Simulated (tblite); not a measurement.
Parent: `[CH3:1][CH2:2][CH2:3][SiH2:4][SiH2:5][SiH2:6][F:7]` with C1–C2–C3–Si4 -60°, C2–C3–Si4–Si5 -47°, C3–Si4–Si5–Si6 -38°, Si4–Si5–Si6–F7 65°, C3H13FSi3.

Computed geometry: GFN2-xTB, gas phase. One conformer each, not checked by frequencies here.

| coordinate of the parent | value |
| --- | --- |
| C1–C2 | 1.522 Å |
| C2–C3 | 1.527 Å |
| C3–Si4 | 1.908 Å |
| Si4–Si5 | 2.325 Å |
| Si5–Si6 | 2.311 Å |
| Si6–F7 | 1.620 Å |
| C1–C2–C3 | 112.8° |
| C2–C3–Si4 | 115.2° |
| C3–Si4–Si5 | 112.0° |
| Si4–Si5–Si6 | 118.8° |
| Si5–Si6–F7 | 107.4° |

How does the shared frame change in `[CH:1]#[C:2][C@H:3]([CH3:4])[CH2:5][SiH2:6][SiH2:7][SiH2:8][F:9]` with C2–C3–C5–Si6 -63°, C3–C5–Si6–Si7 -174°, C5–Si6–Si7–Si8 56°, Si6–Si7–Si8–F9 -43°, C5H13FSi3? Atoms pair as C1 = C4, C2 = C3, C3 = C5, Si4 = Si6, Si5 = Si7, Si6 = Si8, F7 = F9 (parent first).

```csv
parent,relative,value in the relative,change
C1–C2,C4–C3,1.533 Å,+0.011
C2–C3,C3–C5,1.533 Å,+0.006
C3–Si4,C5–Si6,1.906 Å,-0.002
Si4–Si5,Si6–Si7,2.324 Å,-0.001
Si5–Si6,Si7–Si8,2.310 Å,-0.001
Si6–F7,Si8–F9,1.622 Å,+0.002
C1–C2–C3,C4–C3–C5,111.3°,-1.5
C2–C3–Si4,C3–C5–Si6,113.9°,-1.3
C3–Si4–Si5,C5–Si6–Si7,109.3°,-2.7
Si4–Si5–Si6,Si6–Si7–Si8,116.4°,-2.4
Si5–Si6–F7,Si7–Si8–F9,105.9°,-1.5
```

Of the parent's bonds, C1–C2 changes most (+0.011 Å). Bonds of the relative outside the shared frame: C1≡C2 1.197, C2–C3 1.452 Å. Point group C1 → C1.

How does the shared frame change in `[CH3:1][C@H:2]([SH:3])[CH2:4][SiH2:5][SiH2:6][SiH2:7][F:8]` with C1–C2–S3–H -65°, C1–C2–C4–Si5 175°, C2–C4–Si5–Si6 47°, C4–Si5–Si6–Si7 42°, Si5–Si6–Si7–F8 -32°, C3H13FSSi3? Atoms pair as C1 = C1, C2 = C2, C3 = C4, Si4 = Si5, Si5 = Si6, Si6 = Si7, F7 = F8 (parent first).

```
     parent     relative  value in the relative  change
      C1–C2        C1–C2                1.520 Å  -0.002
      C2–C3        C2–C4                1.518 Å  -0.009
     C3–Si4       C4–Si5                1.913 Å  +0.005
    Si4–Si5      Si5–Si6                2.325 Å   0.000
    Si5–Si6      Si6–Si7                2.314 Å  +0.003
     Si6–F7       Si7–F8                1.624 Å  +0.004
   C1–C2–C3     C1–C2–C4                 112.9°    +0.1
  C2–C3–Si4    C2–C4–Si5                 113.7°    -1.5
 C3–Si4–Si5   C4–Si5–Si6                 110.6°    -1.4
Si4–Si5–Si6  Si5–Si6–Si7                 116.4°    -2.4
 Si5–Si6–F7   Si6–Si7–F8                 106.4°    -1.0
```

Of the parent's bonds, C2–C3 changes most (-0.009 Å). Bonds of the relative outside the shared frame: C2–S3 1.837 Å. Point group C1 → C1.

How does the shared frame change in `[CH3:1][C@H:2]([F:3])[CH2:4][SiH2:5][SiH2:6][SiH2:7][F:8]` with C1–C2–C4–Si5 167°, C2–C4–Si5–Si6 -67°, C4–Si5–Si6–Si7 -21°, Si5–Si6–Si7–F8 -27°, C3H12F2Si3? Atoms pair as C1 = C1, C2 = C2, C3 = C4, Si4 = Si5, Si5 = Si6, Si6 = Si7, F7 = F8 (parent first).

```json
{"parent": "C1–C2", "relative": "C1–C2", "value in the relative": "1.520 Å", "change": "-0.002"}
{"parent": "C2–C3", "relative": "C2–C4", "value in the relative": "1.517 Å", "change": "-0.010"}
{"parent": "C3–Si4", "relative": "C4–Si5", "value in the relative": "1.914 Å", "change": "+0.006"}
{"parent": "Si4–Si5", "relative": "Si5–Si6", "value in the relative": "2.323 Å", "change": "-0.002"}
{"parent": "Si5–Si6", "relative": "Si6–Si7", "value in the relative": "2.312 Å", "change": "+0.001"}
{"parent": "Si6–F7", "relative": "Si7–F8", "value in the relative": "1.625 Å", "change": "+0.005"}
{"parent": "C1–C2–C3", "relative": "C1–C2–C4", "value in the relative": "113.6°", "change": "+0.8"}
{"parent": "C2–C3–Si4", "relative": "C2–C4–Si5", "value in the relative": "112.2°", "change": "-3.0"}
{"parent": "C3–Si4–Si5", "relative": "C4–Si5–Si6", "value in the relative": "109.2°", "change": "-2.8"}
{"parent": "Si4–Si5–Si6", "relative": "Si5–Si6–Si7", "value in the relative": "116.1°", "change": "-2.7"}
{"parent": "Si5–Si6–F7", "relative": "Si6–Si7–F8", "value in the relative": "106.4°", "change": "-1.0"}
```

Of the parent's bonds, C2–C3 changes most (-0.010 Å). Bonds of the relative outside the shared frame: C2–F3 1.398 Å. Point group C1 → C1.

Cost: 4 timed runs behind this (GFN2-xTB geometry optimisation; inputs of 20 to 22 atoms) needed 0.89 to 6.6 s of wall time each, on one thread of various Arm Neoverse and Intel Xeon processors. The hosts were shared with other jobs, which can slow a run.
